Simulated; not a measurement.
Values are calculated unless marked as measured or tabulated.
Am4+, configuration [Rn] 5f(5/2: 4, 7/2: 0) 7p(1/2: 1, 3/2: 0) (not the ground configuration).

Code: a radial shooting solver on a logarithmic mesh with Libxc functionals. Model: Dirac Kohn-Sham, PBE, spin-unpolarised, spherical densities, finite nucleus; Fermi nuclear charge, rms radius 5.9048 fm.

Energy parts (eV):
total: -829744.94
kinetic: 1032889.07
electron-nucleus: -2152259.53
Hartree: 303397.43
exchange-correlation: -13771.91

Orbitals (lengths in bohr, moments of r in powers of bohr; <r^-3> diverges for s and p1/2):
| orbital | occ. | eigenvalue (eV) | <r^-3> | small-component weight |
|---|---|---|---|---|
| 1s1/2 | 2 | -125129.9 | - | 1.37e-01 |
| 2s1/2 | 2 | -23702.05 | - | 3.26e-02 |
| 2p1/2 | 2 | -22911.23 | - | 3.28e-02 |
| 2p3/2 | 4 | -18417.35 | 39730 | 2.73e-02 |
| 3s1/2 | 2 | -6084.849 | - | 1.12e-02 |
| 3p1/2 | 2 | -5717.976 | - | 1.12e-02 |
| 3p3/2 | 4 | -4673.851 | 9995 | 9.60e-03 |
| 3d3/2 | 4 | -4088.491 | 1784 | 9.50e-03 |
| 3d5/2 | 6 | -3880.492 | 1347 | 9.10e-03 |
| 4s1/2 | 2 | -1618.374 | - | 4.13e-03 |
| 4p1/2 | 2 | -1450.087 | - | 4.03e-03 |
| 4p3/2 | 4 | -1173.391 | 2685 | 3.41e-03 |
| 4d3/2 | 4 | -904.5798 | 453.1 | 3.20e-03 |
| 4d5/2 | 6 | -854.2147 | 332.4 | 3.05e-03 |
| 4f5/2 | 6 | -500.5083 | 83.76 | 2.71e-03 |
| 4f7/2 | 8 | -487.0158 | 78.06 | 2.65e-03 |
| 5s1/2 | 2 | -404.5404 | - | 1.37e-03 |
| 5p1/2 | 2 | -337.2726 | - | 1.28e-03 |
| 5p3/2 | 4 | -268.9055 | 661.8 | 1.06e-03 |
| 5d3/2 | 4 | -169.5654 | 94.50 | 8.63e-04 |
| 5d5/2 | 6 | -159.2458 | 68.40 | 8.16e-04 |
| 6s1/2 | 2 | -98.0712 | - | 3.63e-04 |
| 6p1/2 | 2 | -77.0638 | - | 3.04e-04 |
| 6p3/2 | 4 | -64.0934 | 123.1 | 2.41e-04 |
| 5f5/2 | 4 | -52.2755 | 9.532 | 4.47e-04 |
| 5f7/2 | 0 | -50.8061 | 8.742 | 4.31e-04 |
| 7p1/2 | 1 | -28.4483 | - | 7.60e-05 |
| 7p3/2 | 0 | -25.5997 | 28.29 | 6.52e-05 |

The highest occupied level is 7p1/2 at -28.448 eV. The configuration is held as typed, so some empty levels lie below it. The electron density at the nucleus is 7.883e+06 e/bohr^3. Summed over all electrons, <r^2> = 54.51 bohr^2, which gives a Langevin (diamagnetic) susceptibility term of -43.2 x 10^-6 cm^3/mol.

The run behind this took 0.27 s (wall time) on one thread (processor not recorded).
